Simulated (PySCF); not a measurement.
Several molecules and their computed UV-vis stick spectra, shuffled. The calculation used TDDFT B3LYP/def2-SVPD, vertical, gas phase, core orbitals frozen in the response (PySCF). Geometries: PBE0-D3(BJ)/def2-SVP; one conformer of each isolated species. Triplets are in the Tamm–Dancoff approximation. Atoms past krypton carry core potentials; spin–orbit coupling is left out.

A. `N#CN` (CH2N2)
B. `[CH3][Cd][F]` (CH3CdF)
C. `[C@@H](F)(C([SiH3])[SiH3])C` (C3H11FSi2)
D. `CC(=S)[SiH2]O` (C2H6OSSi)
E. `O=C(O)C1=CC=CCC=C1` (C8H8O2)

Lowest singlet levels (six at most, fewer where fewer were computed) with oscillator strengths:

1. 197 nm (f 0.002); 193 nm (f 0.001); 157 nm (f 0.004); 156 nm (f 0.009); 144 nm (f 0.007); 143 nm (f 0.004); T1 5.98 eV
2. 306 nm (f 0.098); 272 nm (f 0.067); 262 nm (f 0.007); 213 nm (f 0.273); 207 nm (f 0.034); 205 nm (f 0.005)
3. 185 nm (f 0.010 summed over 2 states); 183 nm (f 0.370); 177 nm (f 0.205 summed over 2 states); 165 nm (f 0.000); 164 nm (f 0.000 summed over 3 states); 149 nm (f 0.004); T1 5.37 eV
4. 529 nm (f 0.000); 259 nm (f 0.020); 244 nm (f 0.001); 227 nm (f 0.091); 213 nm (f 0.070); 204 nm (f 0.162); T1 1.85 eV
5. 164 nm (f 0.005); 158 nm (f 0.004); 154 nm (f 0.060); 153 nm (f 0.127); 150 nm (f 0.012); 150 nm (f 0.001); T1 7.29 eV

Problem. Which spectrum belongs to which structure?

Solution. 1 = A, 2 = E, 3 = B, 4 = D, 5 = C.
- A: S1 at 6.29 eV, HOMO→LUMO (100%); Löwdin shares by element: HOMO nitrogen 73%, carbon 22%; LUMO hydrogen 42%, carbon 32%, nitrogen 23% or more; HOMO -7.79 and LUMO -0.38 eV; point group Cs.
- B: S1 at 6.72 eV, HOMO-2/HOMO-1→LUMO (≥94%); for S1 the Löwdin share of cadmium is 6% in HOMO-2 and 59% in LUMO (ligand-to-metal charge transfer by this measure); HOMO -8.38 and LUMO -1.20 eV; point group C3v, 4 of its 10 listed states under f = 0.0005.
- C: S1 at 7.58 eV, HOMO→LUMO (97%); Löwdin shares by element: HOMO carbon 37% or more, silicon 29% (atoms not listed hold the other 34%); LUMO silicon 35%, hydrogen 8% or more, carbon 7% or more (atoms not listed hold the other 50%); HOMO -8.49 and LUMO -0.01 eV.
- D: S1 at 2.35 eV, HOMO→LUMO (100%); S1 has the pattern of n→π* at C=S; HOMO -6.65 and LUMO -2.94 eV.
- E: S1 at 4.05 eV, HOMO→LUMO (90%); Löwdin shares by element: HOMO carbon 60% or more (atoms not listed hold the other 40%); LUMO carbon 60% or more (atoms not listed hold the other 40%); HOMO -6.62 and LUMO -2.10 eV.

A slash joins orbitals within 0.01 eV of each other, whose weights are summed (≥ marks a lower bound).

Cost: 5 timed runs behind this (TDDFT B3LYP/def2-SVPD; inputs of 5 to 18 atoms) needed 7.2 s to 4.9 min of wall time each (median 76 s), on one thread of Arm Neoverse N1 (where recorded). Some hosts were shared with other jobs.
